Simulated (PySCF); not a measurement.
Choosing a molecule for a target property.

All species are isolated and taken at one optimised geometry, non-relativistic unless stated; the electronic structure was computed with PySCF and density fitting.

The conformers computed, where there is a choice (atom-mapped SMILES and torsion angles):
- `[CH:1]#[C:2][Si@@:3]([CH3:4])([OH:5])[PH2:6]`: H–O5–Si3–C2 76°, H–P6–Si3–C2 68°, H–P6–Si3–C2 -25°
- `[O:1]=[C:2]([OH:3])[CH2:4][CH2:5][CH:6]([F:7])[F:8]`: O1–C2–C4–C5 3°, C2–C4–C5–C6 -68°, C4–C5–C6–F7 -59°, H–O3–C2–O1 0°
- `[CH2:1]=[CH:2][Si@@H:3]([Cl:4])[N:5]=[CH2:6]`: C1–C2–Si3–Cl4 -137°, C2–Si3–N5–C6 -117°
- `[CH3:1][CH2:2][PH2+:3][CH3:4]`: C1–C2–P3–C4 180°
- `[CH3:1][O:2][CH2:3][CH:4]([SiH3:5])[SiH3:6]`: C1–O2–C3–C4 172°, O2–C3–C4–Si5 -36°
- `[CH2:1]=[CH:2][C:3]1=[CH:4][CH2:5]1`: C1–C2–C3–C4 180°
- `[CH2:1]=[C:2]([F:3])[O:4][CH2:5][O:6][CH2:7][F:8]`: C1–C2–O4–C5 180°, C2–O4–C5–O6 -174°, O4–C5–O6–C7 -69°, C5–O6–C7–F8 -70°

The conformers of `FC(F)(F)[Si@@H]1CCCN1` aren't listed.

(1) Wanted: electronic spatial extent ⟨r²⟩ about the centre of nuclear charge above 1050 bohr² (PBE0/def2-SVPD) and static isotropic polarisability above 86 au (PBE0/def2-SVPD), at GFN2-xTB geometries. Which candidate meets both?
A. `C=CC1=CC1`
B. `C=C=C=CC`
C. `COCC([SiH3])[SiH3]`
D. `C=C[Si@@H](Cl)N=C`
E. `C#C[Si@@](C)(O)P`
F. `CC[PH2+]C`
G. `O=C(O)CCC(F)F`

(2) Wanted: lowest singlet excitation above 6.2 eV (TDDFT PBE0/def2-SVPD) and smallest rotational constant above 2.4 GHz (GFN2-xTB), at GFN2-xTB geometries. Which candidate meets both?
A. `O=C(O)CCC(F)F`
B. `[Si@](C#C)(O)(C)P`
C. `CC[PH2+]C`
D. `C=C(F)OCOCF`
E. `C=C=C=CC`
F. `C1C(C=C)=C1`
G. `C=C[Si@@H](Cl)N=C`

(3) Wanted: HOMO–LUMO gap between 6 eV and 7.1 eV (PBE0/def2-SVPD) and HOMO energy above -7.5 eV (PBE0/def2-SVPD), at GFN2-xTB geometries. Which candidate meets both?
A. `COCC([SiH3])[SiH3]`
B. `O=C(O)CCC(F)F`
C. `CC[PH2+]C`
D. `FC(F)([Si@H]1NCCC1)F`
E. `C#C[Si@@](C)(O)P`
F. `C=C=C=CC`

(4) Wanted: dipole moment below 0.6 D (PBE0/def2-SVPD) and lowest triplet excitation (Tamm–Dancoff) below 3 eV (TDA PBE0/def2-SVPD), at GFN2-xTB geometries. Which candidate meets both?
A. `C#C[Si@@](C)(O)P`
B. `C=C[Si@@H](Cl)N=C`
C. `O=C(O)CCC(F)F`
D. `C=C=C=CC`
E. `COCC([SiH3])[SiH3]`
F. `C=CC1=CC1`

Answers

(1) C. Computed values:
```csv
species,electronic spatial extent ⟨r²⟩ about the centre of nuclear charge,static isotropic polarisability
C=CC1=CC1,435 bohr²,61.9 au
CC[PH2+]C,519 bohr²,55.6 au
C=C=C=CC,583 bohr²,72.2 au
C=C[Si@@H](Cl)N=C,959 bohr²,82.3 au
C#C[Si@@](C)(O)P,982 bohr²,90.7 au
O=C(O)CCC(F)F,1119 bohr²,57.1 au
COCC([SiH3])[SiH3],1219 bohr²,97.4 au
```

(2) C. Computed values:
```csv
species,lowest singlet excitation,smallest rotational constant
C=C[Si@@H](Cl)N=C,4.12 eV,1.252 GHz
C=C=C=CC,4.23 eV,2.121 GHz
C1C(C=C)=C1,5.10 eV,2.990 GHz
[Si@](C#C)(O)(C)P,5.66 eV,1.383 GHz
O=C(O)CCC(F)F,5.95 eV,1.007 GHz
C=C(F)OCOCF,6.37 eV,0.897 GHz
CC[PH2+]C,8.96 eV,2.594 GHz
```

(3) E. Computed values:
| species | HOMO–LUMO gap | HOMO energy |
| --- | --- | --- |
| C=C=C=CC | 5.39 eV | -6.72 eV |
| C#C[Si@@](C)(O)P | 6.93 eV | -7.29 eV |
| FC(F)([Si@H]1NCCC1)F | 7.36 eV | -7.04 eV |
| COCC([SiH3])[SiH3] | 8.15 eV | -7.79 eV |
| O=C(O)CCC(F)F | 8.27 eV | -8.57 eV |
| CC[PH2+]C | 10.21 eV | -14.70 eV |

(4) F. Computed values:
| species | dipole moment | lowest triplet excitation (Tamm–Dancoff) |
| --- | --- | --- |
| C=CC1=CC1 | 0.52 D | 2.83 eV |
| C=C=C=CC | 0.76 D | 2.70 eV |
| C#C[Si@@](C)(O)P | 1.05 D | 4.87 eV |
| C=C[Si@@H](Cl)N=C | 1.38 D | 3.48 eV |
| COCC([SiH3])[SiH3] | 1.90 D | 6.88 eV |
| O=C(O)CCC(F)F | 3.15 D | 5.41 eV |

Run times: 9 timed runs behind this (TDDFT PBE0/def2-SVPD; inputs of 11 to 18 atoms) took 8.2 to 82 s of wall time each (median 39 s), on one thread of various Arm Neoverse and Intel Xeon processors (where recorded). Some hosts were shared with other jobs, which can slow a run.
